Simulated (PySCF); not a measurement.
Isomers of C4H9FOSi2.

All values: PBE0/pcSseg-1 (PySCF) at GFN2-xTB geometries, gas phase, one conformer each.

(1) Rank by LUMO energy, highest first.
A. `[CH3:1][O:2][C:3]1=[C:4]([CH3:5])[Si@@H:6]([F:7])[SiH2:8]1` with C1–O2–C3–C4 -179°
B. `[CH3:1][C@H:2]1[O:3][C:4]([SiH3:5])=[C:6]1[SiH2:7][F:8]` with C4–C6–Si7–F8 -4°
C. `[O:1]=[C:2](/[CH:3]=[CH:4]/[F:5])[SiH2:6][CH2:7][SiH3:8]` with O1–C2–C3–C4 4°, O1–C2–Si6–C7 91°, C2–Si6–C7–Si8 59°
D. `[CH:1]#[C:2][Si@@:3]([F:4])([CH2:5][CH3:6])[SiH2:7][OH:8]` with C2–Si3–C5–C6 179°, C2–Si3–Si7–O8 144°, Si3–Si7–O8–H -51°
E. `[O:1]=[CH:2][SiH2:3][CH2:4]/[C:5]([SiH3:6])=[CH:7]\[F:8]` with O1–C2–Si3–C4 -9°, C2–Si3–C4–C5 43°, Si3–C4–C5–Si6 -96°
F. `[CH3:1][C:2]([C:3](=[O:4])[F:5])=[C:6]([SiH3:7])[SiH3:8]` with C1–C2–C3–O4 180°

(2) Rank by the lowest Hirshfeld charge on any atom, highest value first.
A. `[CH3:1][C:2]([C:3](=[O:4])[F:5])=[C:6]([SiH3:7])[SiH3:8]` with C1–C2–C3–O4 180°
B. `[CH3:1][C@H:2]1[O:3][C:4]([SiH3:5])=[C:6]1[SiH2:7][F:8]` with C4–C6–Si7–F8 -4°
C. `[F:1][Si@H:2]1[CH:3]=[C:4]([SiH3:5])[O:6][CH2:7][CH2:8]1` with F1–Si2–C3–C4 113°, C3–C4–O6–C7 -16°, C4–O6–C7–C8 57°, O6–C7–C8–Si2 -62°
D. `[O:1]=[CH:2][SiH2:3][CH2:4]/[C:5]([SiH3:6])=[CH:7]\[F:8]` with O1–C2–Si3–C4 -9°, C2–Si3–C4–C5 43°, Si3–C4–C5–Si6 -96°
E. `[O:1]=[C:2](/[CH:3]=[CH:4]/[F:5])[SiH2:6][CH2:7][SiH3:8]` with O1–C2–C3–C4 4°, O1–C2–Si6–C7 91°, C2–Si6–C7–Si8 59°
F. `[CH:1]#[C:2][Si@@:3]([F:4])([CH2:5][CH3:6])[SiH2:7][OH:8]` with C2–Si3–C5–C6 179°, C2–Si3–Si7–O8 144°, Si3–Si7–O8–H -51°

(3) Rank by the lowest IAO charge on any atom, highest value first.
A. `[O:1]=[CH:2][SiH2:3][CH2:4]/[C:5]([SiH3:6])=[CH:7]\[F:8]` with O1–C2–Si3–C4 -9°, C2–Si3–C4–C5 43°, Si3–C4–C5–Si6 -96°
B. `[CH:1]#[C:2][Si@@:3]([F:4])([CH2:5][CH3:6])[SiH2:7][OH:8]` with C2–Si3–C5–C6 179°, C2–Si3–Si7–O8 144°, Si3–Si7–O8–H -51°
C. `[O:1]=[C:2](/[CH:3]=[CH:4]/[F:5])[SiH2:6][CH2:7][SiH3:8]` with O1–C2–C3–C4 4°, O1–C2–Si6–C7 91°, C2–Si6–C7–Si8 59°
D. `[CH3:1][C@H:2]1[O:3][C:4]([SiH3:5])=[C:6]1[SiH2:7][F:8]` with C4–C6–Si7–F8 -4°
E. `[CH2:1]=[CH:2][Si@H:3]([F:4])[C:5](=[CH2:6])[O:7][SiH3:8]` with C1–C2–Si3–F4 165°, C2–Si3–C5–C6 117°, Si3–C5–O7–Si8 169°
F. `[CH3:1][C:2]([C:3](=[O:4])[F:5])=[C:6]([SiH3:7])[SiH3:8]` with C1–C2–C3–O4 180°

## Answers

(1) A (-0.29 eV), B (-0.74 eV), D (-1.19 eV), E (-1.66 eV), C (-2.10 eV), F (-2.59 eV).

(2) D (-0.156 e), A (-0.176 e), B (-0.206 e), C (-0.217 e), E (-0.242 e), F (-0.305 e).

(3) F (-0.473 e), A (-0.528 e), D (-0.544 e), E (-0.596 e), B (-0.789 e), C (-0.818 e).

All values together:

```csv
SMILES,μ (D),HOMO (eV),LUMO (eV),lowest IAO charge (e),highest IAO charge (e),lowest Hirshfeld charge (e),highest Hirshfeld charge (e)
C#C[C@@](F)(C[SiH3])[SiH2]O,0.85,-7.60,-0.27,-0.789 (O),+1.035 (Si),-0.301 (O),+0.400 (Si)
O=C(/C=C/F)[SiH2]C[SiH3],1.71,-6.99,-2.10,-0.818 (C),+0.709 (Si),-0.242 (C),+0.334 (Si)
COC1=C(C)[Si@@H](F)[SiH2]1,2.52,-6.83,-0.29,-0.541 (F),+0.924 (Si),-0.220 (F),+0.336 (Si)
F[Si@H]1C=C([SiH3])OCC1,1.39,-7.21,-0.74,-0.593 (C),+1.200 (Si),-0.217 (F),+0.426 (Si)
CC(C(=O)F)=C([SiH3])[SiH3],2.86,-8.38,-2.59,-0.473 (C),+0.613 (Si),-0.176 (O),+0.316 (Si)
O=C[SiH2]C/C([SiH3])=C\F,2.03,-6.96,-1.66,-0.528 (C),+0.711 (Si),-0.156 (O/C),+0.344 (Si)
C#C[Si@@](F)(CC)[SiH2]O,1.12,-7.75,-1.19,-0.789 (O),+1.030 (Si),-0.305 (O),+0.382 (Si)
C=C[Si@H](F)C(=C)O[SiH3],2.03,-7.26,-0.67,-0.596 (O),+1.221 (Si),-0.204 (F),+0.437 (Si)
C[C@H]1OC([SiH3])=C1[SiH2]F,1.86,-6.90,-0.74,-0.544 (F),+1.094 (Si),-0.206 (F),+0.416 (Si)
```

Conformers: `[CH:1]#[C:2][C@@:3]([F:4])([CH2:5][SiH3:6])[SiH2:7][OH:8]` with C2–C3–C5–Si6 -68°, C2–C3–Si7–O8 168°, C3–Si7–O8–H -47°; `[O:1]=[C:2](/[CH:3]=[CH:4]/[F:5])[SiH2:6][CH2:7][SiH3:8]` with O1–C2–C3–C4 4°, O1–C2–Si6–C7 91°, C2–Si6–C7–Si8 59°; `[CH3:1][O:2][C:3]1=[C:4]([CH3:5])[Si@@H:6]([F:7])[SiH2:8]1` with C1–O2–C3–C4 -179°; `[F:1][Si@H:2]1[CH:3]=[C:4]([SiH3:5])[O:6][CH2:7][CH2:8]1` with F1–Si2–C3–C4 113°, C3–C4–O6–C7 -16°, C4–O6–C7–C8 57°, O6–C7–C8–Si2 -62°; `[CH3:1][C:2]([C:3](=[O:4])[F:5])=[C:6]([SiH3:7])[SiH3:8]` with C1–C2–C3–O4 180°; `[O:1]=[CH:2][SiH2:3][CH2:4]/[C:5]([SiH3:6])=[CH:7]\[F:8]` with O1–C2–Si3–C4 -9°, C2–Si3–C4–C5 43°, Si3–C4–C5–Si6 -96°; `[CH:1]#[C:2][Si@@:3]([F:4])([CH2:5][CH3:6])[SiH2:7][OH:8]` with C2–Si3–C5–C6 179°, C2–Si3–Si7–O8 144°, Si3–Si7–O8–H -51°; `[CH2:1]=[CH:2][Si@H:3]([F:4])[C:5](=[CH2:6])[O:7][SiH3:8]` with C1–C2–Si3–F4 165°, C2–Si3–C5–C6 117°, Si3–C5–O7–Si8 169°; `[CH3:1][C@H:2]1[O:3][C:4]([SiH3:5])=[C:6]1[SiH2:7][F:8]` with C4–C6–Si7–F8 -4°.

Timing: 9 timed runs behind this (PBE0/pcSseg-1 NMR shielding; inputs of 17 atoms) took 30 to 92 s of wall time each (median 44 s), on one thread of various Arm Neoverse and Intel Xeon processors. The hosts were shared, so the times are rough.
